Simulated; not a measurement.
Correlation energies from several functionals, in hartree. Species: Ta40+ [Ar] 3d10 4s2 4p3; Eu [Xe] 4f7 6s2; Ca [Ar] 4s2. Method: non-relativistic Kohn-Sham, exchange-only PBE, spin-polarised, spherical densities, point nucleus; computed with a radial shooting solver on a logarithmic mesh with Libxc functionals. Every spin shell is full or empty, so the densities are truly spherical. Functionals are evaluated on that one density, not self-consistently.

functional    Ta40+       Eu        Ca
PW92        -4.0258  -6.1704   -1.5748
PZ          -4.0299  -6.1636   -1.5724
Wigner      -1.7630  -3.2887   -1.0181
PBE         -1.8701  -3.5192  -0.77170
PBEsol      -2.1610  -3.9670  -0.89818
revTPSS     -1.8877  -3.5603  -0.79732
SCAN        -1.9014  -3.5663  -0.77198
r2SCAN      -1.9127  -3.5829  -0.77936

Run times: 3 timed runs behind this took 0.22 to 0.39 s of wall time each, on one thread (processor not recorded).
